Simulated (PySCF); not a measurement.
Point-charge models of `C[SiH2]O[SiH2]/N=C(\C)C=O` against its computed dipole.

Coordinates (GFN2-xTB, Å) and charges (e) from the PBE0/pcSseg-1 density (PySCF):

```
atom       x       y       z  Mulliken      IAO  Hirshfeld  ESP-fitted
  C1   4.130   0.538  -0.507   -0.6430  -0.7390    -0.2162     -0.6917
 Si2   2.496  -0.392  -0.746   +0.8638  +1.0298    +0.4143     +0.8173
  O3   1.434   0.211   0.324   -0.7170  -0.8873    -0.3030     -0.4767
 Si4   0.028   0.835   0.814   +0.9288  +1.1156    +0.4256     +0.7694
  N5  -1.156   0.239  -0.282   -0.5641  -0.5418    -0.2220     -0.7651
  C6  -2.324  -0.221  -0.223   -0.0319  +0.1665    +0.1031     +0.6635
  C7  -3.155  -0.457   0.996   -0.1796  -0.4646    -0.1219     -0.5236
  C8  -2.963  -0.591  -1.528   +0.2879  +0.2379    +0.1264     +0.2807
  O9  -4.080  -1.013  -1.648   -0.3329  -0.3712    -0.2036     -0.4073
 H10   4.505   0.431   0.507   +0.1398  +0.1589    +0.0446     +0.1617
 H11   4.017   1.601  -0.703   +0.1386  +0.1580    +0.0444     +0.1696
 H12   4.892   0.158  -1.181   +0.1330  +0.1564    +0.0425     +0.1623
 H13   1.975  -0.209  -2.102   -0.1257  -0.1561    -0.0859     -0.1730
 H14   2.622  -1.812  -0.406   -0.1343  -0.1562    -0.0884     -0.1757
 H15   0.015   2.278   0.587   -0.1323  -0.1557    -0.0812     -0.1221
 H16  -0.044   0.445   2.221   -0.1478  -0.1694    -0.0842     -0.1544
 H17  -3.233  -1.531   1.165   +0.1493  +0.1742    +0.0597     +0.1510
 H18  -2.712   0.016   1.866   +0.1279  +0.1540    +0.0491     +0.1513
 H19  -4.163  -0.083   0.827   +0.1464  +0.1734    +0.0538     +0.1358
 H20  -2.292  -0.434  -2.391   +0.0931  +0.1165    +0.0428     +0.0272
```

**Question.** Compute μ = Σ q r for each scheme (1 e·Å = 4.803 D) and compare with the dipole of the full density.

**Answer.** The full density gives (1.04, 0.61, 1.39) D, 1.84 D in size; dipole vectors point from the negative to the positive end.

```csv
scheme,μx,μy,μz,size (D),share of the full size (%),angle to the full dipole (°)
Mulliken,-0.55,-0.06,1.64,1.73,94,58
IAO,1.08,0.61,0.92,1.55,84,12
Hirshfeld,0.56,0.31,0.65,0.91,49,4
ESP-fitted,1.09,0.62,1.43,1.90,103,0
```

**Question.** Which set comes closest?

**Answer.** Length of the difference vector: ESP-fitted 0.06 D, IAO 0.47 D, Hirshfeld 0.93 D, Mulliken 1.75 D. Closest: ESP-fitted. 

**Question.** What is left for the Hirshfeld atoms' own dipoles?

**Answer.** The Hirshfeld atoms' densities add up to the full density, so μ = Σ q r + Σ (atomic dipoles). The atomic dipoles sum to (1.04, 0.61, 1.39) − (0.56, 0.31, 0.65) = (0.48, 0.30, 0.74) D, 0.93 D in size.

**Question.** With the origin at the mean of the coordinates, (0.000, 0.001, -0.121) Å, which are the largest single terms, by size, of the IAO dipole along the direction of the full one?

**Answer.** C1 -7.91, O9 +6.78, Si4 +5.35, O3 -5.19, Si2 +4.02 D; all 20 atoms together +1.51 D. The single terms depend on the origin, their sum doesn't.

**Question.** Give the size of the full dipole in other units.

**Answer.** 1.84 D = 0.725 au = 0.384 e·Å = 6.15 × 10⁻³⁰ C·m.

Isolated species at its GFN2-xTB geometry (one conformer only). GFN2-xTB frequencies show an imaginary mode (21i cm⁻¹), so this geometry is no minimum at that level.

The values belong to the conformer `[CH3:1][SiH2:2][O:3][SiH2:4]/[N:5]=[C:6](\[CH3:7])[CH:8]=[O:9]`: C1–Si2–O3–Si4 130°, Si2–O3–Si4–N5 28°, O3–Si4–N5–C6 138°, N5–C6–C8–O9 -178°.

Run time: the PBE0/pcSseg-1 NMR shielding run behind this (20 atoms in its input) needed 93 s of wall time on one thread of Arm Neoverse N1, with a peak memory of 1 GiB. The host was shared with other jobs, which can slow a run.
